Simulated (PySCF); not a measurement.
**Ionisation energy of U⁸²⁺ by level of theory**

U⁸²⁺ [Ne] → U⁸³⁺ [He] 2s2 2p5 [2p1/2^2 2p3/2^3, M_J = 3/2], as a difference of total energies. Computed with PySCF 2.14 in an uncontracted even-tempered set (16 s from 78 bohr⁻², ratio 2.4; 14 p from 100 bohr⁻², ratio 2.4; 5 d from 350 bohr⁻², ratio 2.6; 4 f from 520 bohr⁻², ratio 2.6), with the two-component X2C-1e Hamiltonian. Correlated levels: nothing frozen; the 26 highest virtual spinors dropped. "Screened" scales the spin-orbit matrix elements by Boettger's factors to mimic the two-electron term; Breit and QED terms are absent.

| method | ionisation energy (eV) |
| --- | --- |
| GHF (spin-free) | 26319.6 |
| GMP2 (spin-free) | 26321.4 |
| GHF (screened spin-orbit) | 25291.5 |
| GMP2 (screened spin-orbit) | 25293.2 |

For this ion Breit and QED terms and the two-electron picture change, all absent here, outweigh the correlation shift from GHF to GMP2.

The spin-free rows lack the spin-orbit shift.

For comparison: 25260 ± 170 eV (theoretical estimate listed by NIST; NIST Atomic Spectra Database, ionization energies).
